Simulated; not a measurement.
Neutral roentgenium, 111 electrons, occupied as [Rn] 5f14 6d10 7s1 (a chosen configuration; the ground configuration is not known).

Method: non-relativistic Kohn-Sham, PBE, spin-polarised, spherical densities, point nucleus; open shells are filled with parallel spins first (spin-orbit coupling, left out, can overturn this in heavy ions); relativity is left out, which matters for an element this heavy; computed with a radial shooting solver on a logarithmic mesh with Libxc functionals.

Energy parts (hartree):
part                       energy
total                 -40081.5728
kinetic                40074.9359
electron-nucleus      -95033.2388
Hartree                15468.9291
exchange-correlation    -592.1990

Orbitals (lengths in bohr, moments of r in powers of bohr; <r^-3> diverges for s and p1/2):
| orbital | occ. | eigenvalue (hartree) | <r^-3> | <r^4> | <r^2> |
|---|---|---|---|---|---|
| 1s up | 1 | -5451.681 | - | 1.537e-07 | 0.0002472 |
| 1s down | 1 | -5451.681 | - | 1.537e-07 | 0.0002472 |
| 2s down | 1 | -982.3189 | - | 0.00002333 | 0.003744 |
| 2s up | 1 | -982.3189 | - | 0.00002333 | 0.003744 |
| 2p up | 3 | -956.2670 | 50540 | 0.00001431 | 0.002735 |
| 2p down | 3 | -956.2670 | 50540 | 0.00001431 | 0.002735 |
| 3s up | 1 | -263.6337 | - | 0.0007081 | 0.02193 |
| 3s down | 1 | -263.6336 | - | 0.0007081 | 0.02193 |
| 3p up | 3 | -250.3485 | 11900 | 0.0006028 | 0.01982 |
| 3p down | 3 | -250.3485 | 11900 | 0.0006028 | 0.01982 |
| 3d up | 5 | -225.5082 | 2210 | 0.0003701 | 0.01475 |
| 3d down | 5 | -225.5082 | 2210 | 0.0003701 | 0.01475 |
| 4s up | 1 | -73.74683 | - | 0.01197 | 0.09240 |
| 4s down | 1 | -73.74672 | - | 0.01197 | 0.09240 |
| 4p up | 3 | -67.21082 | 3364 | 0.01184 | 0.09104 |
| 4p down | 3 | -67.21070 | 3364 | 0.01184 | 0.09104 |
| 4d up | 5 | -54.92090 | 587.8 | 0.01120 | 0.08649 |
| 4d down | 5 | -54.92081 | 587.8 | 0.01120 | 0.08649 |
| 4f up | 7 | -37.60154 | 166.4 | 0.009049 | 0.07375 |
| 4f down | 7 | -37.60147 | 166.4 | 0.009049 | 0.07375 |
| 5s up | 1 | -17.66241 | - | 0.1711 | 0.3521 |
| 5s down | 1 | -17.66223 | - | 0.1711 | 0.3521 |
| 5p up | 3 | -14.81392 | 939.8 | 0.1925 | 0.3707 |
| 5p down | 3 | -14.81372 | 939.8 | 0.1925 | 0.3707 |
| 5d up | 5 | -9.64073 | 146.7 | 0.2544 | 0.4179 |
| 5d down | 5 | -9.64047 | 146.7 | 0.2544 | 0.4179 |
| 5f up | 7 | -3.04805 | 30.99 | 0.5278 | 0.5654 |
| 5f down | 7 | -3.04773 | 30.99 | 0.5277 | 0.5654 |
| 6s up | 1 | -2.62699 | - | 3.564 | 1.583 |
| 6s down | 1 | -2.62688 | - | 3.554 | 1.582 |
| 6p up | 3 | -1.70791 | 174.0 | 5.319 | 1.900 |
| 6p down | 3 | -1.70727 | 174.2 | 5.278 | 1.895 |
| 6d up | 5 | -0.31841 | 15.51 | 26.20 | 3.753 |
| 6d down | 5 | -0.31193 | 15.81 | 24.58 | 3.661 |
| 7s up | 1 | -0.14733 | - | 399.4 | 15.41 |
| 7s down | 0 | -0.12333 | - | 385.6 | 15.17 |

The highest occupied level is 7s up at -4.009 eV. The electron density at the nucleus is 9.933e+05 e/bohr^3.

Cost: the calculation behind this took 0.37 s on one thread (processor not recorded).
